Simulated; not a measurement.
Reactions of `O=C=N[SiH2]Cl`.

Calculated with an electronic-structure code (gas phase, PBE0-D4/def2-TZVP geometries, no zero-point term in ΔE). CBS: MP2 limit from def2 TZ/QZ plus the TZ coupled-cluster correction, frozen cores. This one scheme is used for every species. DFT in def2-TZVPP. For Ge outer-core shells are correlated without core-valence functions, which leaves a few kJ/mol of doubt a bond. Scalar relativity is left out up to krypton. Each species was taken in one conformer, which may not be the lowest.

```csv
reaction,PBE0-D4 (eV),r2SCAN-D4 (eV),HF/CBS(def2) (eV),CCSD(T)/CBS(def2) (eV)
`O=C=N[SiH2]Cl` + `O[SiH2]F` → `F[SiH2]O[SiH2]Cl` + `N=C=O`,-0.21,-0.25,-0.27,-0.25
`O=C=N[SiH2]Cl` + `[NH2][AlH][SiH3]` → `[NH2][AlH][SiH2][SiH2]Cl` + `N=C=O`,0.68,0.76,1.19,0.82
`O=C=N[SiH2]Cl` + `CC[NH][GeH3]` → `CC[N]([GeH3])[SiH2]Cl` + `N=C=O`,0.16,0.19,0.45,0.15
`O=C=N[SiH2]Cl` + `C[NH][GeH2][Cl]` → `C[N]([SiH2]Cl)[GeH2][Cl]` + `N=C=O`,0.26,0.28,0.49,0.24
`O=C=N[SiH2]Cl` + PH₃ → `P[SiH2]Cl` + `N=C=O`,0.66,0.72,1.04,0.77
`O=C=N[SiH2]Cl` + `C[Si](O)(O)F` → `O[Si](O)(F)C[SiH2]Cl` + `N=C=O`,0.75,0.79,1.10,0.81
```

Largest T1 diagnostic: 0.018, for `N=C=O`.

Wall-clock times of runs on species here: PBE0-D4/def2-TZVP vibrational analysis (11 runs), 8.5 s to 3.2 min each. They ran on 2 to 4 threads of various AMD EPYC, Arm Neoverse and Intel Xeon processors (where recorded), plus one NVIDIA H100 GPU for 3 of the runs. Some shared hosts and GPUs; development build.
